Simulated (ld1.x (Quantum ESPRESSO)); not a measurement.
**Pseudopotential generation for americium: ultrasoft, LDA (PZ), scalar-relativistic.**

* Element: Am (Z = 95)
* Generator: ld1.x (Quantum ESPRESSO) 7.5
* Type: ultrasoft
* Functional: LDA (PZ)
* Relativity: scalar-relativistic
* Frozen core: [Xe] 4f14 5d10
* Valence charge: 17
* Reference configuration: 5f6 6s2 6p6 6d1 7s2 7p0
* Partial waves: 6s (bound): rcut 1.80, rcutus 2.05 bohr; 7s (bound): rcut 1.80, rcutus 2.05 bohr; 6p (bound): rcut 2.20, rcutus 2.85 bohr; 7p (bound, empty): rcut 2.20, rcutus 2.85 bohr; 6d (bound): rcut 3.90, rcutus 4.50 bohr; 6d channel at 0.5 Ry: rcut 3.90, rcutus 4.50 bohr; 5f (bound): rcut 0.90, rcutus 1.00 bohr; 5f channel at 4.3 Ry: rcut 0.90, rcutus 1.00 bohr
* Local potential: all-electron potential smoothed inside 2.05 bohr (lloc = -2)
* Core correction: a·sin(br)/r model core inside 0.55 bohr
* Augmentation charge: PSQ, radius 0.80 bohr

All-electron outer shells of the reference configuration (LDA (PZ), scalar-relativistic, ld1.x):

```csv
shell,level (eV),outermost node (bohr),outermost maximum (bohr)
5p,-237.40,0.39,0.67
5d,-115.65,0.41,0.75
6s,-54.25,0.73,1.26
6p,-25.48,0.83,1.50
5f,-6.12,0.41,0.95
7s,-4.63,1.64,3.27
6d,-2.27,1.00,2.30
7p,-1.19,2.09,4.81
```

Q: Does the generator finish with these settings?

A: Yes, a potential is produced and its reference levels are reproduced.

Q: Is the overlap operator S = 1 + Σ q|β⟩⟨β| positive definite (Bessel basis up to 400 Ry)?

A: No: its lowest eigenvalue is -3.095, in the d channel, so the generalised eigenproblem breaks down once the basis is large enough.

Its largest configuration-test error is -433 meV (5f7 6s2 6p6 6d0 7s1 7p0). Test run stopped at test 3 of 9 (negative rho).

The ghost test of this file was not conclusive. Its overlap operator is not positive definite in a basis up to 400 Ry (lowest eigenvalue p -0.01, d -3.09), so the file is unfit for use: the generalised eigenproblem breaks down once the basis is large enough, and its test numbers describe a broken file.

The run behind this took 2.4 s of wall time on one thread (processor not recorded).
